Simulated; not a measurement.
Question: Coulomb parameter of the 5f shell of neutral americium in the model configuration [Rn] 5f5 7s2 7p2, as a second difference U = [E(n + 0.5) + E(n - 0.5) - 2 E(n)] / (0.5)^2 with all orbitals relaxed. "Bare": the charge of the atom changes with n. "Screened": the 7p shell takes up the change at fixed total charge, which measures U(5f,5f) + U(7p,7p) - 2 U(5f,7p). All-electron calculation, scalar-relativistic Kohn-Sham, PBE, spin-unpolarised, spherical densities, finite nucleus; Fermi nuclear charge, rms radius 5.9048 fm. Program: a radial shooting solver on a logarithmic mesh with Libxc functionals. Estimate both.

Answer: U(bare) = 11.651 eV, U(screened by 7p) = 5.954 eV, against the Slater integral F0(5f,5f) = 20.566 eV with frozen orbitals. The step up makes a negative ion, whose loosely bound charge lowers the bare value.

Run times: 5 timed runs behind this took 0.16 to 0.17 s of wall time each (median 0.17 s), on one thread (processor not recorded).
